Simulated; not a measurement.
## Molecular dynamics of Cl₃Ge₂H₅O

The input (input.yaml):

```yaml
crystal:
  periodic: [false, false, false]
  atoms:
    - { symbol: Ge, position_ang: [0.297786, 0.311453, -0.018614] }
    - { symbol: Ge, position_ang: [-0.232579, 0.186347, 2.90059] }
    - { symbol: H, position_ang: [-1.640814, -0.331529, 2.511688] }
    - { symbol: H, position_ang: [0.486954, -0.958445, 3.67229] }
    - { symbol: H, position_ang: [-0.448958, 1.384918, 3.877137] }
    - { symbol: Cl, position_ang: [1.254665, 0.488695, -1.983658] }
    - { symbol: Cl, position_ang: [-1.588231, 1.349955, -0.305692] }
    - { symbol: Cl, position_ang: [0.233711, -1.870042, 0.15508] }
    - { symbol: O, position_ang: [1.660649, 1.403468, 0.839853] }
    - { symbol: H, position_ang: [2.599135, 1.295563, 0.548591] }
    - { symbol: H, position_ang: [1.141282, 0.926418, 1.837334] }
basis:
  gaussian: { orbitals: def2-SVP }
hamiltonian:
  xc: pbe
md:
  timestep: 0.5
  n_steps: 200
  ensemble: nve
  temperature: 100.0
  initial_velocities: maxwell_boltzmann
  seed: 7040
```

Run as:

```bash
$ dft run input.yaml --threads 4 --pin off --max-ram 5120MiB --backend cpu --events-out ev --progress --plain --runs-dir out
```

It starts at the highest image of a converged band. Of that band: A structure lower than the last end lies on the path between it and the top, so the climb from that side starts below the end, which may itself be a saddle point or a shallow side well. Neighbouring images differ by up to 1.7 eV, so the band resolves the path poorly. A vibrational analysis at the climbing image gives one clearly imaginary mode, 1152i cm⁻¹: a first-order saddle point.

Output, in part (one step line in 7, the closing report, with atoms numbered from 0):

```
md step     0: t =     0.00 fs  T =   100.0 K  F+E_penalty+E_count = -152672.32903845 eV  E_kin = 0.116334 eV  conserved = -152672.21270445 eV  (30 SCF iters)
md step     7: t =     3.50 fs  T =    90.4 K  F+E_penalty+E_count = -152672.31774277 eV  E_kin = 0.105139 eV  conserved = -152672.21260419 eV  (31 SCF iters)
md step    14: t =     7.00 fs  T =   105.0 K  F+E_penalty+E_count = -152672.33459271 eV  E_kin = 0.122111 eV  conserved = -152672.21248132 eV  (31 SCF iters)
md step    21: t =    10.50 fs  T =   214.9 K  F+E_penalty+E_count = -152672.46257833 eV  E_kin = 0.249976 eV  conserved = -152672.21260203 eV  (29 SCF iters)
md step    28: t =    14.00 fs  T =   307.2 K  F+E_penalty+E_count = -152672.57104956 eV  E_kin = 0.357373 eV  conserved = -152672.21367607 eV  (29 SCF iters)
md step    35: t =    17.50 fs  T =   308.6 K  F+E_penalty+E_count = -152672.57168870 eV  E_kin = 0.359021 eV  conserved = -152672.21266799 eV  (28 SCF iters)
md step    42: t =    21.00 fs  T =   412.6 K  F+E_penalty+E_count = -152672.69320822 eV  E_kin = 0.479959 eV  conserved = -152672.21324887 eV  (28 SCF iters)
md step    49: t =    24.50 fs  T =   357.9 K  F+E_penalty+E_count = -152672.62863324 eV  E_kin = 0.416360 eV  conserved = -152672.21227373 eV  (29 SCF iters)
md step    56: t =    28.00 fs  T =   565.0 K  F+E_penalty+E_count = -152672.87127443 eV  E_kin = 0.657278 eV  conserved = -152672.21399625 eV  (28 SCF iters)
md step    63: t =    31.50 fs  T =   482.8 K  F+E_penalty+E_count = -152672.77368478 eV  E_kin = 0.561640 eV  conserved = -152672.21204490 eV  (28 SCF iters)
md step    70: t =    35.00 fs  T =   575.3 K  F+E_penalty+E_count = -152672.88269679 eV  E_kin = 0.669221 eV  conserved = -152672.21347616 eV  (28 SCF iters)
md step    77: t =    38.50 fs  T =   458.3 K  F+E_penalty+E_count = -152672.74547070 eV  E_kin = 0.533166 eV  conserved = -152672.21230469 eV  (27 SCF iters)
md step    84: t =    42.00 fs  T =   610.6 K  F+E_penalty+E_count = -152672.92328372 eV  E_kin = 0.710300 eV  conserved = -152672.21298406 eV  (28 SCF iters)
md step    91: t =    45.50 fs  T =   670.2 K  F+E_penalty+E_count = -152672.99287927 eV  E_kin = 0.779630 eV  conserved = -152672.21324904 eV  (27 SCF iters)
md step    98: t =    49.00 fs  T =   731.2 K  F+E_penalty+E_count = -152673.06393990 eV  E_kin = 0.850617 eV  conserved = -152672.21332311 eV  (27 SCF iters)
md step   105: t =    52.50 fs  T =   770.3 K  F+E_penalty+E_count = -152673.10906392 eV  E_kin = 0.896111 eV  conserved = -152672.21295261 eV  (27 SCF iters)
md step   112: t =    56.00 fs  T =   724.2 K  F+E_penalty+E_count = -152673.05484676 eV  E_kin = 0.842519 eV  conserved = -152672.21232798 eV  (28 SCF iters)
md step   119: t =    59.50 fs  T =   925.9 K  F+E_penalty+E_count = -152673.29073422 eV  E_kin = 1.077119 eV  conserved = -152672.21361529 eV  (27 SCF iters)
md step   126: t =    63.00 fs  T =   906.8 K  F+E_penalty+E_count = -152673.26679667 eV  E_kin = 1.054924 eV  conserved = -152672.21187273 eV  (28 SCF iters)
md step   133: t =    66.50 fs  T =  1133.4 K  F+E_penalty+E_count = -152673.53233283 eV  E_kin = 1.318481 eV  conserved = -152672.21385141 eV  (28 SCF iters)
md step   140: t =    70.00 fs  T =  1059.2 K  F+E_penalty+E_count = -152673.44467466 eV  E_kin = 1.232169 eV  conserved = -152672.21250559 eV  (28 SCF iters)
md step   147: t =    73.50 fs  T =  1134.8 K  F+E_penalty+E_count = -152673.53291380 eV  E_kin = 1.320172 eV  conserved = -152672.21274217 eV  (28 SCF iters)
md step   154: t =    77.00 fs  T =  1219.4 K  F+E_penalty+E_count = -152673.63233628 eV  E_kin = 1.418589 eV  conserved = -152672.21374713 eV  (27 SCF iters)
md step   161: t =    80.50 fs  T =  1146.1 K  F+E_penalty+E_count = -152673.54571680 eV  E_kin = 1.333325 eV  conserved = -152672.21239200 eV  (27 SCF iters)
md step   168: t =    84.00 fs  T =  1276.9 K  F+E_penalty+E_count = -152673.69885157 eV  E_kin = 1.485477 eV  conserved = -152672.21337415 eV  (27 SCF iters)
md step   175: t =    87.50 fs  T =  1180.6 K  F+E_penalty+E_count = -152673.58581340 eV  E_kin = 1.373442 eV  conserved = -152672.21237157 eV  (29 SCF iters)
md step   182: t =    91.00 fs  T =  1301.2 K  F+E_penalty+E_count = -152673.72700633 eV  E_kin = 1.513694 eV  conserved = -152672.21331264 eV  (26 SCF iters)
md step   189: t =    94.50 fs  T =  1189.8 K  F+E_penalty+E_count = -152673.59680755 eV  E_kin = 1.384163 eV  conserved = -152672.21264467 eV  (26 SCF iters)
md step   196: t =    98.00 fs  T =  1216.4 K  F+E_penalty+E_count = -152673.62879132 eV  E_kin = 1.415137 eV  conserved = -152672.21365394 eV  (27 SCF iters)
md step   200: t =   100.00 fs  T =  1213.9 K  F+E_penalty+E_count = -152673.62556529 eV  E_kin = 1.412129 eV  conserved = -152672.21343584 eV  (31 SCF iters)
Total energy: -152673.62560646 eV, -5610.6522551371 hartree
Atom 0 at     0.534692     0.435331    -0.481334 Å, force    -0.189007    -0.112577     1.121233 eV/Å
Atom 1 at    -0.459933     0.066397     3.492804 Å, force     0.574175     0.303316    -0.120423 eV/Å
Atom 2 at    -1.327483    -0.421589     2.324180 Å, force    -0.090254    -0.199353     0.031248 eV/Å
Atom 3 at    -1.362877     0.321737     4.718375 Å, force     0.082758    -0.306967     0.273090 eV/Å
Atom 4 at     0.063120     1.470666     3.094811 Å, force     0.023220    -0.015608     0.053445 eV/Å
Atom 5 at     1.170385     0.362314    -2.548252 Å, force     0.090398     0.215366     0.326792 eV/Å
Atom 6 at    -1.420880     1.247614    -0.174658 Å, force    -0.187497     0.336778    -0.444161 eV/Å
Atom 7 at     0.296012    -1.582974     0.252430 Å, force     0.307933    -0.359467    -0.347357 eV/Å
Atom 8 at     1.394894     1.299707     0.851656 Å, force     0.119136    -0.007340    -0.924260 eV/Å
Atom 9 at     2.350185     1.106475     0.938856 Å, force    -0.021477    -0.106404    -0.124729 eV/Å
Atom 10 at     0.831918    -0.848440     3.677031 Å, force    -0.709385     0.252256     0.155123 eV/Å
Dipole moment:     0.472873     0.041142    -0.185094 e Å
```

All steps were run. The conserved energy stayed within 0.13 meV per atom of its start (net change -0.067 meV per atom), so the integration is sound. The kinetic energy rose, since the run started high on the potential surface and went downhill. It ends in pieces (Cl3GeHO + GeH4), so much of that is their flight and rotation, not heat. A run of 0.1 ps of so small a system gives no equilibrium averages. The orbitals stay closed-shell, which can raise the energy where a bond breaks towards radicals; this wasn't checked here.

Between its relaxed ends the band would form Ge1–O9, Ge2–H11 and break Ge1–Ge2, O9–H11. These pairs go: Ge1–O9 1.95 → 1.81 Å, Ge2–H11 1.89 → 1.59 Å, Ge1–Ge2 2.97 → 4.11 Å, O9–H11 1.22 → 3.59 Å. In the last frame they stand as after the step (other bonds may differ from the relaxed reactants and products). It ends as Cl3GeHO + GeH4. Pairs count as bonded within 1.25 times the sum of covalent radii (0.12 Å more for H–H).

Last frame:

```xyz
11
Properties=species:S:1:pos:R:3
Ge 0.535 0.435 -0.481
Ge -0.460 0.066 3.493
H -1.327 -0.422 2.324
H -1.363 0.322 4.718
H 0.063 1.471 3.095
Cl 1.170 0.362 -2.548
Cl -1.421 1.248 -0.175
Cl 0.296 -1.583 0.252
O 1.395 1.300 0.852
H 2.350 1.107 0.939
H 0.832 -0.848 3.677
```

Time of the run: 2.4 min on 4 threads of AMD EPYC 9R45 96-Core Processor (Zen 5) (shared host), peak memory 0.29 GiB.
